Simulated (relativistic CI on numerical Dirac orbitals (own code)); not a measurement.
## Line list: Forbidden lines, Lv58+

Method of calculation: Dirac-Coulomb-Breit CI, separate exchange-only KLI orbitals for each configuration, QED by a radiative potential, unscaled Slater integrals (own radial code, finite nucleus).

Configurations in the expansion (outside the closed core [Ar] 3d10): 4s²4p⁶4d¹⁰4f¹², 4s²4p⁶4d⁹4f¹³, 4s²4p⁶4d¹⁰4f¹¹5s, 4s²4p⁶4d⁸4f¹⁴, 4s²4p⁶4d¹⁰4f¹⁰5s², 4s²4p⁵4d¹⁰4f¹³, 4s²4p⁶4d¹⁰4f¹¹5p, 4s²4p⁶4d¹⁰4f¹⁰5s5p, 4s²4p⁶4d⁹4f¹²5s, 4s²4p⁶4d⁸4f¹³5s, 4s²4p⁴4d¹⁰4f¹⁴, 4s4p⁶4d¹⁰4f¹³, 4s²4p⁶4d¹⁰4f¹¹5f, 4s²4p⁵4d¹⁰4f¹¹5s², 4p⁶4d¹⁰4f¹⁴, 4s4p⁶4d⁹4f¹⁴. Levels of other configurations are missing.

| λ vac (nm) | Lower | Upper | Type | A (s⁻¹) | log gf |
| --- | --- | --- | --- | --- | --- |
| 21.155 | 4s²4p⁶4d¹⁰4f¹² ³H6 [1] | 4s²4p⁶4d¹⁰4f¹² ¹I6 [9] | M1 | 2.57e+05 | -4.65 |
| 21.783 | 4s²4p⁶4d¹⁰4f¹² ³P1 [10] | 4s²4p⁶4d¹⁰4f¹² ¹S0 [13] | M1 | 2.40e+06 | -4.77 |
| 22.578 | 4s²4p⁶4d¹⁰4f¹¹5s ⁵I°8 [14] | 4s²4p⁶4d¹⁰4f¹¹5s ³K°8 [31] | M1 | 6.19e+05 | -4.09 |
| 23.318 | 4s²4p⁶4d¹⁰4f¹¹5s ³I°7 [15] | 4s²4p⁶4d¹⁰4f¹¹5s ³K°7 [36] | M1 | 5.80e+05 | -4.15 |
| 23.872 | 4s²4p⁶4d¹⁰4f¹² ³F3 [7] | 4s²4p⁶4d¹⁰4f¹² ³F2 [12] | M1 | 1.20e+06 | -4.29 |
| 24.102 | 4s²4p⁶4d¹⁰4f¹² ¹D2 [3] | 4s²4p⁶4d¹⁰4f¹² ³P1 [10] | M1 | 4.88e+05 | -4.89 |
| 24.394 | 4s²4p⁶4d¹⁰4f¹¹5s ³H°4 [29] | 4s²4p⁶4d¹⁰4f¹¹5s ⁵F°3 [72] | M1 | 6.48e+05 | -4.39 |
| 25.177 | 4s²4p⁶4d¹⁰4f¹¹5s ⁵I°7 [26] | 4s²4p⁶4d¹⁰4f¹¹5s ⁵I°6 [68] | M1 | 2.17e+06 | -3.57 |
| 25.414 | 4s²4p⁶4d¹⁰4f¹¹5s ³H°6 [18] | 4s²4p⁶4d¹⁰4f¹¹5s ⁵G°5 [38] | M1 | 8.57e+05 | -4.04 |
| 25.566 | 4s²4p⁶4d¹⁰4f¹¹5s ³F°4 [32] | 4s²4p⁶4d¹⁰4f¹¹5s ⁵F°3 [72] | M1 | 3.15e+05 | -4.67 |
| 25.679 | 4s²4p⁶4d¹⁰4f¹¹5s ³G°3 [34] | 4s²4p⁶4d¹⁰4f¹¹5s ⁵F°2 [73] | M1 | 9.82e+05 | -4.31 |
| 25.689 | 4s²4p⁶4d¹⁰4f¹² ³H5 [5] | 4s²4p⁶4d¹⁰4f¹² ³H4 [11] | M1 | 1.36e+06 | -3.92 |
| 25.726 | 4s²4p⁶4d¹⁰4f¹¹5s ³G°5 [20] | 4s²4p⁶4d¹⁰4f¹¹5s ³G°4 [40] | M1 | 7.96e+05 | -4.15 |
| 25.757 | 4s²4p⁶4d¹⁰4f¹¹5s ³G°5 [16] | 4s²4p⁶4d¹⁰4f¹¹5s ³F°4 [32] | M1 | 9.40e+05 | -4.07 |
| 25.917 | 4s²4p⁶4d¹⁰4f¹¹5s ³P°2 [19] | 4s²4p⁶4d¹⁰4f¹¹5s ³D°3 [39] | M1 | 3.94e+05 | -4.56 |
| 26.006 | 4s²4p⁶4d¹⁰4f¹¹5s ⁵I°6 [27] | 4s²4p⁶4d¹⁰4f¹¹5s ⁵I°5 [67] | M1 | 2.09e+06 | -3.63 |
| 26.108 | 4s²4p⁶4d¹⁰4f¹¹5s ⁵F°5 [28] | 4s²4p⁶4d¹⁰4f¹¹5s ³I°5 [71] | M1 | 8.26e+05 | -4.03 |
| 26.241 | 4s²4p⁶4d¹⁰4f¹² ³F4 [2] | 4s²4p⁶4d¹⁰4f¹² ³F3 [7] | M1 | 8.55e+05 | -4.21 |
| 26.540 | 4s²4p⁶4d¹⁰4f¹¹5s ³G°5 [16] | 4s²4p⁶4d¹⁰4f¹¹5s ³H°6 [30] | M1 | 1.51e+05 | -4.68 |
| 26.619 | 4s²4p⁶4d¹⁰4f¹¹5s ³D°3 [22] | 4s²4p⁶4d¹⁰4f¹¹5s ³D°2 [55] | M1 | 4.85e+05 | -4.59 |
| 26.630 | 4s²4p⁶4d¹⁰4f¹¹5s ³F°4 [17] | 4s²4p⁶4d¹⁰4f¹¹5s ³G°3 [34] | M1 | 9.77e+05 | -4.14 |
| 26.697 | 4s²4p⁶4d¹⁰4f¹¹5s ³H°4 [29] | 4s²4p⁶4d¹⁰4f¹¹5s ⁵I°4 [70] | M1 | 8.84e+05 | -4.07 |
| 26.714 | 4s²4p⁶4d¹⁰4f¹² ³F4 [2] | 4s²4p⁶4d¹⁰4f¹² ¹G4 [6] | M1 | 5.20e+05 | -4.30 |
| 26.861 | 4s²4p⁶4d¹⁰4f¹¹5s ³H°6 [30] | 4s²4p⁶4d¹⁰4f¹¹5s ³I°5 [71] | M1 | 7.17e+05 | -4.07 |
| 26.878 | 4s²4p⁶4d¹⁰4f¹² ¹D2 [3] | 4s²4p⁶4d¹⁰4f¹² ³P2 [8] | M1 | 7.06e+05 | -4.42 |
| 26.970 | 4s²4p⁶4d¹⁰4f¹¹5s ⁵I°8 [14] | 4s²4p⁶4d¹⁰4f¹¹5s ⁵I°7 [26] | M1 | 1.42e+06 | -3.63 |
| 27.155 | 4s²4p⁶4d¹⁰4f¹² ³H6 [1] | 4s²4p⁶4d¹⁰4f¹² ³H5 [5] | M1 | 1.20e+06 | -3.84 |
| 27.317 | 4s²4p⁶4d¹⁰4f¹¹5s ³G°5 [16] | 4s²4p⁶4d¹⁰4f¹¹5s ⁵F°5 [28] | M1 | 6.69e+05 | -4.08 |
| 27.342 | 4s²4p⁶4d¹⁰4f¹² ¹G4 [6] | 4s²4p⁶4d¹⁰4f¹² ³H4 [11] | M1 | 3.22e+05 | -4.49 |
| 27.450 | 4s²4p⁶4d¹⁰4f¹¹5s ³D°3 [22] | 4s²4p⁶4d¹⁰4f¹¹5s ⁵D°2 [50] | M1 | 5.35e+05 | -4.52 |
| 27.828 | 4s²4p⁶4d¹⁰4f¹¹5s ³D°2 [23] | 4s²4p⁶4d¹⁰4f¹¹5s ³D°1 [53] | M1 | 9.15e+05 | -4.50 |
| 28.094 | 4s²4p⁶4d¹⁰4f¹² ³P2 [8] | 4s²4p⁶4d¹⁰4f¹² ³F2 [12] | M1 | 5.27e+05 | -4.51 |
| 28.107 | 4s²4p⁶4d¹⁰4f¹¹5s ³I°7 [15] | 4s²4p⁶4d¹⁰4f¹¹5s ⁵I°6 [27] | M1 | 1.37e+06 | -3.68 |
| 28.220 | 4s²4p⁶4d¹⁰4f¹¹5s ³H°6 [18] | 4s²4p⁶4d¹⁰4f¹¹5s ³H°6 [30] | M1 | 3.08e+05 | -4.32 |
| 28.263 | 4s²4p⁶4d¹⁰4f¹¹5s ³F°4 [17] | 4s²4p⁶4d¹⁰4f¹¹5s ³H°4 [29] | M1 | 6.04e+05 | -4.19 |
| 28.327 | 4s²4p⁶4d¹⁰4f¹¹5s ¹H°5 [33] | 4s²4p⁶4d¹⁰4f¹¹5s ⁵I°4 [70] | M1 | 6.05e+05 | -4.18 |
| 28.450 | 4s²4p⁶4d¹⁰4f¹¹5s ³P°2 [19] | 4s²4p⁶4d¹⁰4f¹¹5s ⁵S°2 [35] | M1 | 6.94e+05 | -4.38 |
| 28.505 | 4s²4p⁶4d¹⁰4f¹² ³F4 [2] | 4s²4p⁶4d¹⁰4f¹² ³H5 [5] | M1 | 4.12e+04 | -5.26 |
| 28.557 | 4s²4p⁶4d¹⁰4f¹¹5s ³G°5 [20] | 4s²4p⁶4d¹⁰4f¹¹5s ¹H°5 [33] | M1 | 3.10e+05 | -4.38 |
| 29.101 | 4s²4p⁶4d¹⁰4f¹¹5s ³H°6 [18] | 4s²4p⁶4d¹⁰4f¹¹5s ⁵F°5 [28] | M1 | 2.14e+05 | -4.52 |
| 29.348 | 4s²4p⁶4d¹⁰4f¹¹5s ³F°4 [24] | 4s²4p⁶4d¹⁰4f¹¹5s ³F°3 [56] | M1 | 7.20e+05 | -4.19 |
| 30.430 | 4s²4p⁶4d¹⁰4f¹¹5s ³G°5 [20] | 4s²4p⁶4d¹⁰4f¹¹5s ³H°4 [29] | M1 | 2.88e+05 | -4.44 |
| 30.630 | 4s²4p⁶4d¹⁰4f¹¹5s ¹F°3 [25] | 4s²4p⁶4d¹⁰4f¹¹5s ³D°2 [55] | M1 | 4.99e+05 | -4.45 |
| 32.351 | 4s²4p⁶4d¹⁰4f¹² ¹D2 [3] | 4s²4p⁶4d¹⁰4f¹² ³F3 [7] | M1 | 1.25e+05 | -4.86 |
| 33.617 | 4s²4p⁶4d¹⁰4f¹² ³P0 [4] | 4s²4p⁶4d¹⁰4f¹² ³P1 [10] | M1 | 2.50e+05 | -4.90 |

Terms are leading LS components. Brackets give the number of a level in order of energy, since labels repeat. The list gives strong lines, with weight on those to low levels, among the lowest 200 of 2843 levels, so that lines to higher ones, which can be the strongest, are missing. Levels whose partners in the same complex of configurations lie outside the list can be far off, and so can their lines. Rates are taken at the computed energies, electric ones in the length gauge.

At this charge energies of transitions that change n are usually good to better than 1 %, and those within a shell (Δn = 0) to a few per cent.

Q: From the table, what is the radiative lifetime of 4s²4p⁶4d¹⁰4f¹² ³F2?

A: The listed rates from this level add up to about 1.72e+06 s⁻¹, 97 % of its decay; with all channels τ = 5.63e-07 s.

LS names give the leading component of a level, which can be under half, so a name can repeat, a term be missing and a line seem to break the LS rules.

Run time: the run behind this took 3.9 s on one thread (processor not recorded).
